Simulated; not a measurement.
Compare A (`NBOCN`) with its isomer B (`COB(N)N`).

Isolated molecules relaxed with PBE0-D4/def2-TZVP; ΔE leaves out vibrations. CCSD(T)/CBS is the MP2 limit (def2-TZVPP, def2-QZVPP) plus CCSD(T) − MP2 in def2-TZVPP, frozen cores. Functionals use def2-TZVPP. B3LYP here is the variant with VWN-RPA as its local correlation; programs differ in this. Each species was taken in one conformer, which may not be the lowest.

Question: Which is lower in electronic energy at CCSD(T)/CBS, and by how much? (Estimate.)

Answer: The calculation gave: B, by 30.0 kcal/mol.

Question: Give E(B) − E(A) in kcal/mol with PBE-D4, B2PLYP, ωB97M-V, B3LYP-D4, CCSD(T)/def2-SVP, CCSD(T)/def2-TZVPP, CCSD/def2-TZVPP. (Estimate.)

Answer: Computed: PBE-D4 -28.3, B2PLYP -29.6, ωB97M-V -29.7, B3LYP-D4 -29.7, CCSD(T)/def2-SVP -27.8, CCSD(T)/def2-TZVPP -29.3, CCSD/def2-TZVPP -29.7. None reverses the order clearly.

Question: Does the order hold for the free energy at 298.15 K (harmonic terms from PBE0-D4)? (An estimate is asked.)

Answer: Computed: Yes: G(B) − G(A) = -30.4 kcal/mol, for one conformer each.

Largest T1 diagnostic: 0.012.

Leaving LDA and LC-ωPBE aside and taking each functional with its dispersion term where it has one, the values, not all of them listed here, spread over 2.5 kcal/mol, from r2SCAN0-D4 to PBE-D4. LDA lies −1.3 kcal/mol from PBE without D4. At CCSD(T), def2-SVP lies +2.2 kcal/mol from the extrapolated value and def2-TZVPP +0.7 kcal/mol.

Wall times of runs on species here (12 atoms): LC-wPBE/def2-TZVPP single point (2 runs), 1.9 to 2.2 s each; r2SCAN0-D4/def2-TZVPP single point (2 runs), 3.5 to 4 s each; wB97M-V/def2-TZVPP single point (2 runs), 8.5 to 9 s each; CCSD(T)/def2-TZVPP single point (2 runs), 2.3 min each. They ran on 4 threads of Arm Neoverse V1 or Arm Neoverse V2 (where recorded). Some hosts were shared with other jobs. The program was a development build.
